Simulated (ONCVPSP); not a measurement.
# Ga ONCV: all-electron and pseudo phase curves

ONCVPSP 4.0.1 input, shortened (lines: element, Z, core and valence counts, functional; n l f; lmax; l rc ep ncon nbas qcut; lloc lpopt rc5 dvloc0; l nproj debl; icmod fcfact rcfact), PBE, scalar-relativistic:

```
  Ga 31.00    6    2        4      upf
    1    0    2.00
    2    0    2.00
    2    1    6.00
    3    0    2.00
    3    1    6.00
    3    2   10.00
    4    0    1.75
    4    1    1.25
    2
    0    2.10    0.00    3    7    3.10
    1    1.90    0.00    5    9    4.80
    2    1.75    0.10    3    7    5.40
    4    5    1.50    3.00
    0    1    2.20
    1    2    3.40
    2    2    1.10
    3    4.00    1.70
```

The phase is arctan(r·R′/R) of the radial function R(r), unwrapped; energies in Ha, scanned from -2 to 5 Ha. A pole is an energy at which the radial function vanishes at the test radius. The pseudo phase is shifted by a multiple of π to meet the all-electron one at the reference energy, and phase errors are pseudo minus all-electron; the curves can meet again beyond the range given. Levels narrower than the energy grid can be missing from the lists of poles.

| channel | radius (bohr) | reference energy (Ha) | poles, all-electron | poles, pseudo | unbroken range about the reference energy with phases within 0.05 rad | phase error 1 Ha above the reference energy (rad) |
| --- | --- | --- | --- | --- | --- | --- |
| s | 2.13 | -0.34 | 0.95 | 0.72, 2.57 | below 0.7 | -0.039 |
| p | 1.92 | -0.10 | 2.39 | 2.38 | below 4.6 | -0.002 |
| d | 1.78 | 0.10 | -0.58, 4.45 | -0.50 | -0.4 to 3.9 | +0.000 |

Note: ghosts flagged at negative energy: d at -16.6 eV; no localised positive-energy state flagged. A true bound ghost makes a file unfit for plane-wave use.

Phases in the p channel:

```tsv
E (Ha)	all-electron	pseudo
-1.98	1.181	1.173
-1.62	1.111	1.105
-1.26	1.005	1.000
-0.90	0.825	0.821
-0.54	0.479	0.477
-0.18	-0.139	-0.139
0.18	-0.754	-0.755
0.54	-1.099	-1.100
0.90	-1.281	-1.283
1.26	-1.390	-1.392
1.62	-1.464	-1.466
1.98	-1.520	-1.521
2.34	-1.565	-1.566
2.70	-1.607	-1.607
3.06	-1.647	-1.647
3.42	-1.691	-1.691
3.78	-1.744	-1.745
4.14	-1.815	-1.821
4.50	-1.926	-1.953
4.86	-2.136	-2.261
```

Run time: the ONCVPSP run behind this took 3.4 s on one thread (processor not recorded).
